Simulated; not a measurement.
Candidate structures and what became of them. [H3O4Si]−. Multiplicity 1 throughout.

Start A:

```xyz
8

O     -1.4310     0.7082     0.6554
Si    -0.1847    -0.0345     0.1333
O     -0.4853    -1.3609    -0.8607
O      0.9031     0.8536    -0.7924
O      0.8348    -0.6849     1.3071
H     -1.2486    -1.1847    -1.4025
H      0.5387     1.7129    -0.9745
H      1.0728    -0.0095     1.9341
```
Charge -1, spin multiplicity 1.

The numbers are results of PBE0/def2-TZVPD, restricted, not measurements.

```
                                                          start                                                                                                                        first stationary point  final structure  point group; torsions O3-Si2-O4-H7, O3-Si2-O5-H8 (°)  ΔE (kcal/mol)
-  ------------------------------------------------------------  --------------------------------------------------------------------------------------------------------------------------------------------  ---------------  ----------------------------------------------------  -------------
A  torsions set: O3-Si2-O4-H7 = 120 deg, O3-Si2-O5-H8 = 180 deg                                                                                                                                       minimum       same bonds                                         C3; 109, -144            0.0
B                       reference geometry (rough xTB geometry)                                                                                                                                       minimum       same bonds                                         C3; 144, -109            0.0
C  torsions set: O3-Si2-O4-H7 = -60 deg, O3-Si2-O5-H8 = 180 deg                                                                                                                                       minimum       same bonds                                         C3; 143, -109            0.0
D  torsions set: O3-Si2-O4-H7 = -60 deg, O3-Si2-O5-H8 = 120 deg                                                                                                                                       minimum       same bonds                                         C3; 144, -109            0.0
E   torsions set: O3-Si2-O4-H7 = 90 deg, O3-Si2-O5-H8 = 120 deg                                                                                                                                       minimum       same bonds                                         C3; 109, -144            0.0
F      torsions set: O3-Si2-O4-H7 = 0 deg, O3-Si2-O5-H8 = 0 deg                                                                                                                                       minimum       same bonds                                         C3; 144, -109            0.0
G                         flat 2D drawing taken as the geometry  first-order saddle (Cs; mode on H; against the end: O–Si 1.56/1.73/1.76/1.78 against 1.56/1.68 Å; sorted bond angles differing by up to 64°)       same bonds                                         C3; -109, 144            0.0
```

A symmetric start tends to keep its symmetry and may stop on a saddle point; such points were followed down their imaginary modes. ΔE is the electronic energy of the final structure above the lowest one found. Bonds are judged by distance (1.2 times the sum of covalent radii, 1.32 for bridging hydrogen, 1.5 where pieces are held stiffly; atoms across a flat four-ring of two O, N, S or halogen bridges, and doubly bridged s-block atoms, are not joined). An optimiser finds the nearest stationary point, so a lower structure may exist.
